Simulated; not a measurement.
Question: The mean radii <r> (bohr) of the occupied orbitals of an atom or ion are listed with their occupations. Method: Dirac Kohn-Sham, RPBE, spin-unpolarised, spherical densities, finite nucleus; Fermi nuclear charge, rms radius of each element as measured or else 0.836 A^(1/3) + 0.57 fm; computed with a radial shooting solver on a logarithmic mesh with Libxc functionals.

orbital     occ.       <r>
1s1/2          2  0.009154
2s1/2          2   0.03748
2p1/2          2   0.02864
2p3/2          4   0.04281
3s1/2          2    0.1000
3p1/2          2   0.09192
3p3/2          4    0.1172
3d3/2          4   0.09964
3d5/2          6    0.1063
4s1/2          2    0.2148
4p1/2          2    0.2096
4p3/2          4    0.2552
4d3/2          4    0.2462
4d5/2          6    0.2579
4f5/2          6    0.2368
4f7/2          8    0.2423
5s1/2          2    0.4225
5p1/2          2    0.4272
5p3/2          4    0.5146
5d3/2          4    0.5396
5d5/2          6    0.5646
6s1/2          2    0.8448
6p1/2          2    0.8907
5f5/2          6    0.6346
5f7/2          8    0.6494
6p3/2          4     1.108
6d3/2          4     1.360
6d5/2          6     1.454
7s1/2          2     1.970
7p1/2    1.33333     2.339
7p3/2    2.66667     3.372

Name the element and its charge. Open shells, if any, are shared by 2j + 1.

Answer: Z = 116, livermorium, charge 0: Lv in [Rn] 5f14 6d10 7s2 7p4. The 1s radius gives Z: for a bare nucleus <r> = (2 gamma + 1)/(2Z) with gamma = sqrt(1 - (Z/c)^2), 0.0089 bohr for Z = 116, and screening makes it slightly larger (0.009154 here). The occupations add up to 116, and the charge is Z minus that.

The calculation behind this took 0.23 s (wall time) on one thread (processor not recorded).
